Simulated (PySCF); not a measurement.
Species: trans-PdMe2(PF3)2, C2H6F6P2Pd (singlet state).
SMILES: `[CH3][Pd]([CH3])(<-[P](F)(F)F)<-[P](F)(F)F`

Level of theory: PBE0-D3(BJ)/def2-SVP geometry optimisation, gas phase, def2 core potentials past Kr in PySCF 2.14.0.

Take the most abundant isotopes and a rigid rotor. 

(1) Give the principal moments of inertia and the rotational constants in MHz.

(2) What kind of rotor is it?

(3) Is it planar, by Δ = Ic − Ia − Ib?

(4) Give the other two planar moments, Paa and Pbb, and the rms extents of the mass along the axes.

(5) Where do the levels up to J = 2 lie, in MHz?

Answers

(1) Ia = 366.60, Ib = 1415.68, Ic = 1556.15 u·Å²; 505379 MHz·u·Å²/I gives A = 1379, B = 357.0, C = 324.8 MHz.

(2) A near-prolate asymmetric top. Ray's parameter κ = (2B − A − C)/(A − C) = -0.939; −1 is the prolate and +1 the oblate limit.

(3) Not planar: Δ = Ic − Ia − Ib = -226.13 u·Å². For a rigid frame Δ = −2 Σ m c², so Σ m c² = 113.07 u·Å² lies off the ab plane: 3.24 from hydrogen and 109.82 from heavier atoms. The atom farthest from that plane is 1.26 Å away.

(4) Paa = Σ m a² = (Ib + Ic − Ia)/2 = 1302.62 and Pbb = Σ m b² = (Ia + Ic − Ib)/2 = 253.54 u·Å². With the mass M = 311.89 u, the rms extents √(P/M) along a, b and c are 2.04, 0.90, 0.60 Å.

(5) Above 0(0,0):
J = 1: 1(0,1) 682, 1(1,1) 1703, 1(1,0) 1736
J = 2: 2(0,2) 2044, 2(1,2) 3035, 2(1,1) 3131, 2(2,1) 6196, 2(2,0) 6197

The dipole components are |μa| = 0.01 D, |μb| = 0.00 D, |μc| = 0.06 D.

PBE0-D3(BJ)/def2-SVP frequencies: not computed here. Constants of a rigid frame at the computed geometry: no zero-point averaging, no centrifugal distortion. A rigid rotor knows nothing of internal rotation, which can split or shift real lines.

Timing: the PBE0-D3(BJ)/def2-SVP geometry optimisation behind this (17 atoms in its input) needed 3.8 min (wall time) on one thread of Intel Xeon 6975P-C, with a peak memory of 1.2 GiB. The host was shared with other jobs, which can slow a run.
